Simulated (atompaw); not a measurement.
PBEsol PAW (atompaw) dataset for aluminium, scalar-relativistic all-electron reference.

aluminium, PAW, made with atompaw 4.2.0.5 (PBEsol, scalar-relativistic). Core [Ne], reference 3s2 3p1. Waves: 3s (bound): rc 2.90 bohr; 3s channel at 1.35 Ry: rc 2.90 bohr; 3p (bound): rc 2.90 bohr; 3p channel at 0.15 Ry: rc 2.90 bohr; 3d channel at 0.35 Ry: rc 2.90 bohr; 3d channel at 1.25 Ry: rc 2.90 bohr. Local part: troulliermartins scheme with l = 3 at 0 Ry, radius 2.40 bohr. Core correction: smooth core density matched at 2.15 bohr. Augmentation charge: sinc compensation charge, radius 2.60 bohr; PAW radius 2.90 bohr; waves and projectors: custom rrkj gramschmidtortho.

What the tests gave:

- Cutoffs needed: 6 Ry and 8 Ry (the cutoffs (Ry, on a coarse ladder) from which the occupation-weighted sum of valence levels, in a spherical-Bessel basis at the reference potential, stays within 10 and 1 mRy of its value at 400 Ry)
- Ghost test: no extra level below or beside the all-electron valence levels (s, p, d, f tested) (spherical-Bessel basis up to 400 Ry, 20 bohr box)
- Lowest eigenvalue of the overlap operator: 0.56 (s channel)
- Overlap eigenvalues printed by atompaw (projector basis): 0.109, 0.125, 0.446, 1.11, 5.89, 820
- Share of each valence orbital outside the PAW sphere: 3s 31 %, 3p 58 %

Generation and tests took about 1.7 s on one core of a shared server CPU.
